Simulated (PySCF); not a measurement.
GeH₂, SMILES [GeH2] (connectivity only; charge and spin as stated), neutral, multiplicity 1. Atoms are numbered in the order given.

```xyz
3

Ge     0.0000     0.0000     0.0661
H      0.0000     1.1380    -1.0573
H      0.0000    -1.1380    -1.0573
```

Geometry: B3LYP-D3(BJ)/def2-TZVPD. The isomer is the one that the SMILES or the coordinates give; other isomers of the formula were not compared.

Method: B3LYP/def2-TZVPD in PySCF.

Mulliken values depend strongly on the basis, most of all with diffuse functions as here. ESP charges are fitted to the potential on shells at 1.4 to 2.0 van der Waals radii. Atomic charges (e):

```csv
atom,IAO,Mulliken,meta-Löwdin,ESP fit
Ge1,0.22,0.04,0.17,0.13
H2,-0.11,-0.02,-0.08,-0.06
H3,-0.11,-0.02,-0.08,-0.06
```
